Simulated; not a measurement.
# Nudged elastic band run: CH₆BFSSi

The input (input.yaml):

```yaml
crystal:
  periodic: [false, false, false]
  atoms:
    - { symbol: C, position_ang: [-0.761758, -0.874198, 0.95482] }
    - { symbol: Si, position_ang: [0.881618, -0.332658, 0.199917] }
    - { symbol: F, position_ang: [1.949328, -0.047312, 1.426755] }
    - { symbol: B, position_ang: [0.690921, 1.230746, -0.976334] }
    - { symbol: S, position_ang: [-0.750823, 1.734505, -1.804002] }
    - { symbol: H, position_ang: [-1.478714, -1.148176, 0.17202] }
    - { symbol: H, position_ang: [-1.218665, -0.082293, 1.558537] }
    - { symbol: H, position_ang: [-0.636435, -1.750597, 1.5999] }
    - { symbol: H, position_ang: [1.379261, -1.470122, -0.570395] }
    - { symbol: H, position_ang: [1.615106, 1.91983, -1.178127] }
    - { symbol: H, position_ang: [-1.604337, 0.763175, -1.36239] }
basis:
  gaussian: { orbitals: STO-3G }
hamiltonian:
  xc: r2scan
neb:
  order_check: false
  images: 5
  f_tol: 0.03
  max_iterations: 47
  final_atoms:
    - { symbol: C, position_ang: [-0.71604999, -0.85989303, 1.09233453] }
    - { symbol: Si, position_ang: [1.02441514, -0.55182733, 0.40899391] }
    - { symbol: F, position_ang: [2.08108026, -0.72929183, 1.66686678] }
    - { symbol: B, position_ang: [1.24523022, 1.22142039, -0.49617022] }
    - { symbol: S, position_ang: [0.02822946, 1.40927122, -1.81872461] }
    - { symbol: H, position_ang: [-1.45459433, -0.87754614, 0.28243434] }
    - { symbol: H, position_ang: [-1.02251208, -0.08280584, 1.80121183] }
    - { symbol: H, position_ang: [-0.77743694, -1.82235184, 1.61269932] }
    - { symbol: H, position_ang: [1.29545503, -1.63821417, -0.53383531] }
    - { symbol: H, position_ang: [-0.21812767, 2.75212509, -1.94000625] }
    - { symbol: H, position_ang: [-1.42018709, 1.12201349, -2.0551033] }
  initial_path:
    images:
      - { positions_ang: [[-0.761758, -0.874198, 0.95482], [0.881618, -0.332658, 0.199917], [1.949328, -0.047312, 1.426755], [0.690921, 1.230746, -0.976334], [-0.750823, 1.734505, -1.804002], [-1.478714, -1.148176, 0.17202], [-1.218665, -0.082293, 1.558537], [-0.636435, -1.750597, 1.5999], [1.379261, -1.470122, -0.570395], [1.615106, 1.91983, -1.178127], [-1.604337, 0.763175, -1.36239]] }
      - { positions_ang: [[-0.75102456, -0.9314227, 0.97045319], [0.88325613, -0.36064657, 0.26380581], [1.92587283, -0.09078373, 1.51717579], [0.7114061, 1.24444635, -0.83768729], [-0.64003744, 1.59877006, -1.90478072], [-1.46878692, -1.14609642, 0.1544989], [-1.21037776, -0.13373883, 1.59595695], [-0.63083578, -1.8131556, 1.579568], [1.40969004, -1.44986949, -0.53406639], [1.4289273, 1.9725907, -1.44514936], [-1.59258795, 1.05280622, -1.33907389]] }
      - { positions_ang: [[-0.74029112, -0.98864739, 0.98608638], [0.88489427, -0.38863515, 0.32769462], [1.90241766, -0.13425546, 1.60759659], [0.7318912, 1.25814671, -0.69904058], [-0.52925188, 1.46303513, -2.00555943], [-1.45885984, -1.14401685, 0.13697779], [-1.20209052, -0.18518465, 1.6333769], [-0.62523656, -1.87571419, 1.55923599], [1.44011909, -1.42961698, -0.49773778], [1.2427486, 2.0253514, -1.71217171], [-1.5808389, 1.34243743, -1.31575778]] }
      - { positions_ang: [[-0.72955768, -1.04587209, 1.00171958], [0.8865324, -0.41662372, 0.39158343], [1.87896249, -0.17772719, 1.69801738], [0.75237631, 1.27184706, -0.56039387], [-0.41846632, 1.32730019, -2.10633815], [-1.44893275, -1.14193727, 0.11945669], [-1.19380328, -0.23663048, 1.67079685], [-0.61963734, -1.93827279, 1.53890399], [1.47054813, -1.40936447, -0.46140916], [1.05656989, 2.0781121, -1.97919407], [-1.56908984, 1.63206865, -1.29244167]] }
      - { positions_ang: [[-0.72505511, -0.98387907, 1.03192456], [0.93249331, -0.46169159, 0.39738692], [1.94633508, -0.36158207, 1.68763385], [0.91666094, 1.25503817, -0.53898599], [-0.26956773, 1.35462387, -2.01046697], [-1.45081995, -1.05380689, 0.17378258], [-1.13670621, -0.1853556, 1.71426851], [-0.67223721, -1.89963247, 1.56350243], [1.41218377, -1.4856477, -0.48555121], [0.63167071, 2.3027831, -1.96613146], [-1.51945559, 1.46205027, -1.54666221]] }
      - { positions_ang: [[-0.72055255, -0.92188605, 1.06212954], [0.97845422, -0.50675946, 0.40319041], [2.01370767, -0.54543695, 1.67725031], [1.08094558, 1.23822928, -0.51757811], [-0.12066913, 1.38194755, -1.91459579], [-1.45270714, -0.96567652, 0.22810846], [-1.07960914, -0.13408072, 1.75774017], [-0.72483708, -1.86099216, 1.58810088], [1.3538194, -1.56193094, -0.50969326], [0.20677152, 2.52745409, -1.95306885], [-1.46982134, 1.29203188, -1.80088276]] }
      - { positions_ang: [[-0.71604999, -0.85989303, 1.09233453], [1.02441514, -0.55182733, 0.40899391], [2.08108026, -0.72929183, 1.66686678], [1.24523022, 1.22142039, -0.49617022], [0.02822946, 1.40927122, -1.81872461], [-1.45459433, -0.87754614, 0.28243434], [-1.02251208, -0.08280584, 1.80121183], [-0.77743694, -1.82235184, 1.61269932], [1.29545503, -1.63821417, -0.53383531], [-0.21812767, 2.75212509, -1.94000625], [-1.42018709, 1.12201349, -2.0551033]] }
```

Launched with:

```bash
$ dft run input.yaml --threads 1 --pin off --max-ram 2048MiB --backend cpu --events-out ev --progress --plain --runs-dir out
```

Output, in part (warnings, iteration lines, the closing report on the highest movable image, with atoms numbered from 0):

```
NEB end point (image 0): max|allowed force component| = 1.877e-2 eV/Å (the criterion of neb.relax_end_points is 1.000e-2)
NEB end point (image 6): max|allowed force component| = 1.011e-2 eV/Å (the criterion of neb.relax_end_points is 1.000e-2)
NEB iter   1: max|band force component| = 8.177e0 eV/Å  barrier→ = 8.5230 eV  barrier← = 2.2594 eV  Δτ_max = 0.2000 Å  (185 SCF iters)
NEB iter   2: max|band force component| = 5.142e0 eV/Å  barrier→ = 7.3459 eV  barrier← = 1.0823 eV  Δτ_max = 0.1987 Å  (139 SCF iters)
NEB iter   3: max|band force component| = 5.612e0 eV/Å  barrier→ = 6.7102 eV  barrier← = 0.4466 eV  Δτ_max = 0.2000 Å  (129 SCF iters)
NEB iter   4: max|band force component| = 3.314e0 eV/Å  barrier→ = 6.5404 eV  barrier← = 0.2768 eV  Δτ_max = 0.1962 Å  (129 SCF iters)
NEB iter   5: max|band force component| = 2.511e0 eV/Å  barrier→ = 6.5239 eV  barrier← = 0.2603 eV  Δτ_max = 0.1975 Å  (129 SCF iters)
NEB iter   6: max|band force component| = 2.098e0 eV/Å  barrier→ = 6.7016 eV  barrier← = 0.4380 eV  Δτ_max = 0.1992 Å  (129 SCF iters)
NEB iter   7: max|band force component| = 1.348e0 eV/Å  barrier→ = 6.8619 eV  barrier← = 0.5983 eV  Δτ_max = 0.1998 Å  (127 SCF iters)
NEB iter   8: max|band force component| = 5.933e-1 eV/Å  barrier→ = 6.9210 eV  barrier← = 0.6574 eV  Δτ_max = 0.1497 Å  (130 SCF iters)
NEB iter   9: max|band force component| = 5.498e-1 eV/Å  barrier→ = 6.7439 eV  barrier← = 0.4802 eV  Δτ_max = 0.0461 Å  (129 SCF iters)
NEB iter  10: max|band force component| = 2.560e0 eV/Å  barrier→ = 6.7380 eV  barrier← = 0.4744 eV  CI = image 4  Δτ_max = 0.1694 Å  (131 SCF iters)
NEB iter  11: max|band force component| = 1.205e0 eV/Å  barrier→ = 7.0922 eV  barrier← = 0.8286 eV  CI = image 4  Δτ_max = 0.1969 Å  (132 SCF iters)
NEB iter  12: max|band force component| = 8.373e-1 eV/Å  barrier→ = 7.0133 eV  barrier← = 0.7496 eV  CI = image 4  Δτ_max = 0.1775 Å  (125 SCF iters)
NEB iter  13: max|band force component| = 9.361e-1 eV/Å  barrier→ = 7.0051 eV  barrier← = 0.7415 eV  CI = image 4  Δτ_max = 0.0902 Å  (128 SCF iters)
NEB iter  14: max|band force component| = 4.908e-1 eV/Å  barrier→ = 6.9749 eV  barrier← = 0.7113 eV  CI = image 4  Δτ_max = 0.0816 Å  (128 SCF iters)
NEB iter  15: max|band force component| = 1.407e-1 eV/Å  barrier→ = 6.9612 eV  barrier← = 0.6976 eV  CI = image 4  Δτ_max = 0.1742 Å  (129 SCF iters)
NEB iter  16: max|band force component| = 3.348e-1 eV/Å  barrier→ = 6.9590 eV  barrier← = 0.6954 eV  CI = image 4  Δτ_max = 0.0881 Å  (127 SCF iters)
NEB iter  17: max|band force component| = 7.362e-2 eV/Å  barrier→ = 6.9583 eV  barrier← = 0.6947 eV  CI = image 4  Δτ_max = 0.0778 Å  (120 SCF iters)
NEB iter  18: max|band force component| = 3.974e-2 eV/Å  barrier→ = 6.9580 eV  barrier← = 0.6944 eV  CI = image 4  Δτ_max = 0.0125 Å  (130 SCF iters)
NEB iter  19: max|band force component| = 3.130e-2 eV/Å  barrier→ = 6.9579 eV  barrier← = 0.6943 eV  CI = image 4  Δτ_max = 0.0140 Å  (100 SCF iters)
NEB iter  20: max|band force component| = 1.593e-2 eV/Å  barrier→ = 6.9579 eV  barrier← = 0.6942 eV  CI = image 4  Δτ_max = 0.0000 Å  (231 SCF iters)
Total energy: -22960.79944116 eV, -843.7938160739 hartree
Atom 0 at    -0.715335    -0.702774     1.028664 Å, force    -0.005103     0.002148     0.001874 eV/Å
Atom 1 at     1.027169    -0.516773     0.310738 Å, force     0.000036    -0.000991    -0.008420 eV/Å
Atom 2 at     2.099246    -0.616197     1.561850 Å, force     0.002144     0.001434     0.004991 eV/Å
Atom 3 at     1.234334     1.149802    -0.753675 Å, force    -0.003581     0.006399    -0.005002 eV/Å
Atom 4 at    -0.088463     1.487800    -1.981274 Å, force    -0.000524    -0.014892    -0.001137 eV/Å
Atom 5 at    -1.465698    -0.675376     0.229120 Å, force    -0.000382     0.000048     0.000828 eV/Å
Atom 6 at    -0.955804     0.099074     1.735610 Å, force     0.000534    -0.001063     0.000431 eV/Å
Atom 7 at    -0.834742    -1.655125     1.556876 Å, force     0.000619    -0.002185    -0.000455 eV/Å
Atom 8 at     1.248225    -1.682119    -0.546608 Å, force    -0.000163     0.000551     0.000345 eV/Å
Atom 9 at    -0.132513     2.470828    -0.969386 Å, force     0.003695     0.004957     0.007827 eV/Å
Atom 10 at    -1.350915     0.583762    -2.151215 Å, force     0.002725     0.003594    -0.001282 eV/Å
Dipole moment:    -0.480911     0.204618    -0.289273 e Å
```

It converged. Neighbouring images differ by up to 4.8 eV, so the band resolves the path poorly. A vibrational analysis at the climbing image gives one clearly imaginary mode, 1496i cm⁻¹: a first-order saddle point. The orbitals stay closed-shell, which can raise the energy where a bond breaks towards radicals; this wasn't checked here. Limits of this set-up: minimal basis.

Final band (atoms are numbered from 1 in the order of the input):

```json
{"image": "0", "path coordinate (Å)": "0.00", "energy (kcal/mol)": "0.0", "B4–H10 (Å)": "1.17", "S5–H10 (Å)": "2.45"}
{"image": "1", "path coordinate (Å)": "0.89", "energy (kcal/mol)": "0.1", "B4–H10 (Å)": "1.17", "S5–H10 (Å)": "2.46"}
{"image": "2", "path coordinate (Å)": "1.79", "energy (kcal/mol)": "0.7", "B4–H10 (Å)": "1.17", "S5–H10 (Å)": "2.43"}
{"image": "3", "path coordinate (Å)": "2.68", "energy (kcal/mol)": "50.7", "B4–H10 (Å)": "1.23", "S5–H10 (Å)": "1.96"}
{"image": "4", "path coordinate (Å)": "3.58", "energy (kcal/mol)": "160.5", "B4–H10 (Å)": "1.91", "S5–H10 (Å)": "1.41"}
{"image": "5", "path coordinate (Å)": "4.32", "energy (kcal/mol)": "146.1", "B4–H10 (Å)": "2.43", "S5–H10 (Å)": "1.37"}
{"image": "6", "path coordinate (Å)": "5.06", "energy (kcal/mol)": "144.4", "B4–H10 (Å)": "2.56", "S5–H10 (Å)": "1.37"}
```

The run took 5.4 min on 1 thread of Arm Neoverse V2, with other jobs on the host, peak memory 0.21 GiB.
